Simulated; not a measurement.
Og25+, 93 electrons, occupied as [Hg] 5f(5/2: 6, 7/2: 7) (not the ground configuration). Calculated with a radial shooting solver on a logarithmic mesh with Libxc functionals: Dirac Kohn-Sham, BLYP, spin-unpolarised, spherical densities, finite nucleus; Fermi nuclear charge, rms radius 6.14 fm (estimated from 0.836 A^(1/3) + 0.57 fm).

Normalised radial functions P(r) = r R(r) (large component), r in bohr:

```
   r/bohr * 6s1/2 (the largest magnitude, 1.45, reaches the edge; | marks zero)
0.0006419                             |  *
0.0007354                             |   *
0.0008425                             |   *
0.0009653                             |   *
 0.001106                             |   *
 0.001267                             |   *
 0.001452                             |   *
 0.001663                             |    *
 0.001921                             |    *
   0.0022                             |    *
 0.002521                             |    *
 0.002888                             |    *
 0.003309                             |   *
 0.003791                             |   *
 0.004343                             |   *
 0.004976                             |  *
 0.005701                             |  *
 0.006531                             | *
 0.007483                             |*
 0.008573                             *
 0.009822                            *|
  0.01125                           * |
  0.01289                          *  |
  0.01477                        *    |
  0.01692                       *     |
  0.01939                       *     |
  0.02221                       *     |
  0.02545                       *     |
  0.02916                        *    |
  0.03367                          *  |
  0.03858                            *|
   0.0442                             | *
  0.05063                             |    *
  0.05801                             |      *
  0.06646                             |        *
  0.07614                             |       *
  0.08724                             |     *
  0.09995                             | *
   0.1145                          *  |
   0.1312                     *       |
   0.1503                 *           |
   0.1722                 *           |
   0.1973                     *       |
    0.226                            *|
    0.259                             |       *
   0.2967                             |             *
   0.3399                             |                *
   0.3894                             |            *
   0.4461                             |   *
   0.5111                     *       |
   0.5903          *                  |
   0.6763   *                         |
   0.7748  *                          |
   0.8877      *                      |
    1.017            *                |
    1.165                   *         |
    1.335                        *    |
    1.529                           * |
    1.752                            *|
    2.007                             *
      2.3                             *
```

6s1/2: eigenvalue -723.79 eV, 5 radial nodes at r = 0.00879, 0.0400, 0.106, 0.229, 0.468 bohr, <r> = 0.753 bohr, 90 % of the charge inside 1.04 bohr.

The run behind this needed 0.13 s of wall time on one thread (processor not recorded).
